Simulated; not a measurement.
Problem. Md XII, configuration [Rn] 5f4. Method: scalar-relativistic Kohn-Sham, PBE, spin-unpolarised, spherical densities, point nucleus; computed with a radial shooting solver on a logarithmic mesh with Libxc functionals. Some entries of the table are withheld. Estimate them.

orbital  occ.  eigenvalue (hartree)  <1/r> (bohr^-1)  <r^2> (bohr^2)
1s          2             -5398.792            148.2       0.0001975
2s          2             -1053.960              (1)        0.002917
2p          6             -842.0622            27.27        0.002775
3s          2             -279.7752            12.70         0.01875
3p          6             -222.2704              (2)         0.02105
3d         10             -180.0172            9.711         0.01770
4s          2             -80.83393            5.567         0.08482
4p          6             -62.14203              (3)          0.1022
4d         10             -46.03390            4.278          0.1103
4f         14             -29.87687            3.940          0.1035
5s          2             -24.63537            2.600          0.3391
5p          6             -18.53301            2.213          0.4340
5d         10             -12.83446              (4)          0.5577
6s          2              -8.94814            1.245           1.314
5f          4              -7.39055            1.518             (5)
6p          6              -7.06266            1.051           1.760
6d          0              -5.22643           0.8699           2.505
7s          0              -4.48261           0.6787           4.254

Solution. 
(1) 2s <1/r> (bohr^-1): 34.91
(2) 3p <1/r> (bohr^-1): 10.60
(3) 4p <1/r> (bohr^-1): 4.744
(4) 5d <1/r> (bohr^-1): 1.898
(5) 5f <r^2> (bohr^2): 0.8256

Timing: the run behind this took 0.2 s (wall time) on one thread (processor not recorded).
